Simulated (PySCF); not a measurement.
An unknown shows these calculated signals:

1H NMR (400 MHz, computed): δ 8.33 (d, 1H), 7.92 (m, 1H), 7.90 (d, 1H), 7.68 (m, 1H), 7.31 (m, 1H), 6.94 (m, 1H).

13C{1H} NMR (computed): δ 152.2 (C), 143.2 (CH), 130.8 (CH), 128.0 (CH), 126.1 (CH), 117.7 (CH), 115.3 (CH).

- shielding tensors at B97-2/pcSseg-2 (GIAO)
- PBE0-D3(BJ)/def2-TZVP geometry
- program: PySCF 2.14
- relativity neglected, no solvent model, one conformer

Referencing at the same level of theory: 1H (31.64 ppm) and 13C (185.38 ppm) against TMS.

Task: Which of these does the molecule contain: a ketone, a three-membered ring, a vinyl group CH=CH2, a heteroaromatic ring?

Result: 
- A ketone: no.
- A three-membered ring: no.
- A vinyl group CH=CH2: no.
- A heteroaromatic ring: yes.

The data belong to SMILES c1ccn2ccnc2c1, C7H6N2; they needn't prove each group on their own.

Carbon signals by region: 7 in the sp2 and nitrile region (100–160 ppm).

Shifts are as computed. Against solution values, carbons near 30 ppm lie about +3 ppm off and those near 130 ppm about +7 ppm. Of 1211 compounds with measured shifts, 218 miss one by over three times the rms of a fit or turn the order of signals round; such compounds aren't used in these exercises. No couplings were computed; multiplicities are counted from neighbouring protons, with m where these are inequivalent, close in shift, in a saturated or five-membered ring or joined by F or P, and br s for small geminal =CH2 splittings.

Cost: the B97-2/pcSseg-2 NMR shielding run behind this (15 atoms in its input) took 31 s on 2 threads of AMD EPYC 9R45, with a peak memory of 2.7 GiB. The host was shared with other jobs, which can slow a run.
